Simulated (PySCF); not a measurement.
**How the electrostatic solvation energy scales with the dielectric constant**

System: H$_{2}$AlClO$_{2}$, singlet, at a GFN2-xTB geometry (such geometries of metal compounds can be far from the true shape). Level: M062X/cc-pVDZ (PySCF). Sums are taken with unrounded values, so a last digit can differ.

IEF-PCM at a fixed geometry gives E(solvent) - E(gas) = -6.10 kcal/mol in tetrahydrofuran (ε = 7.4257). Other solvents: chloroform (ε = 4.7113), toluene (ε = 2.3741), n-hexane (ε = 1.8819).

Q: Estimate the other solvents by scaling with f(ε) = (ε - 1)/(2ε + 1) (Onsager, for a dipole).

A: f = 0.4054 for tetrahydrofuran; each estimate is -6.10 × f(ε)/0.4054.
| solvent | f(ε) | estimate (kcal/mol) | IEF-PCM run (kcal/mol) |
|---|---|---|---|
| chloroform | 0.3561 | -5.36 | -5.32 |
| toluene | 0.2390 | -3.60 | -3.52 |
| n-hexane | 0.1851 | -2.79 | -2.70 |
The scaling leaves out higher multipoles, the cavity's shape and the solute's polarisation. Cavity and dispersion terms are in neither column.
